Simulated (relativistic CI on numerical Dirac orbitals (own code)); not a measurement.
## Sensitivity of the levels of Og50+ to α and to the nuclear radius

Calculated at this level of theory: Dirac-Coulomb-Breit CI, KLI orbitals optimised for each configuration, derivatives by finite differences, unscaled Slater integrals, QED left out (own radial code, finite nucleus).

Configurations in the expansion (outside the closed core [Kr] 4d10 4f14): 5s2.5p6, 5s2.5p5.5d, 5s2.5p5.5f, 5s.5p6.5d, 5s.5p6.5f, 5p6.5d2, 5p5.5d3, 5p5.5d2.5f. Double excitations out of closed p, d and f shells are left out; levels of such configurations are missing from the list, as are those of other unlisted configurations, and high levels can miss mixing partners.

With x = (α/α₀)² − 1 an excitation energy changes as ω = ω₀ + qx; K = 2q/ω₀ is the relative enhancement. Terms are leading LS components, so labels can repeat. The field-shift factor is F = δν/δ⟨r²⟩ for the transition from the lowest level.

Lowest level 5s2.5p6 1S_0.

```tsv
Level	ω₀ (cm⁻¹)	q (cm⁻¹)	K	F (GHz/fm²)
5s2.5p5.5d 3P°_0	1466217	116100	0.158	526
5s2.5p5.5d 3P°_1	1514386	126500	0.167	537
5s2.5p5.5d 3F°_3	1527767	118800	0.156	517
5s2.5p5.5d 3D°_2	1537934	118600	0.154	530
5s2.5p5.5d 3F°_4	1967104	599200	0.609	801
5s2.5p5.5d 1D°_2	1986557	598300	0.602	824
5s2.5p5.5d 3D°_3	2027719	597100	0.589	833
5s2.5p5.5d 1P°_1	2178289	609700	0.56	773
5s2.5p5.5f 3D_1	3893641	621900	0.319	1020
5s2.5p5.5f 3D_2	3938684	618400	0.314	1190
5s2.5p5.5f 3G_4	3941474	594500	0.302	1360
5s2.5p5.5f 3F_3	3963017	596400	0.301	1350
5s2.5p5.5f 3G_5	4052505	709500	0.35	1460
```

At this charge energies of transitions that change n are usually good to better than 1 %, and those within a shell (Δn = 0) to a few per cent.
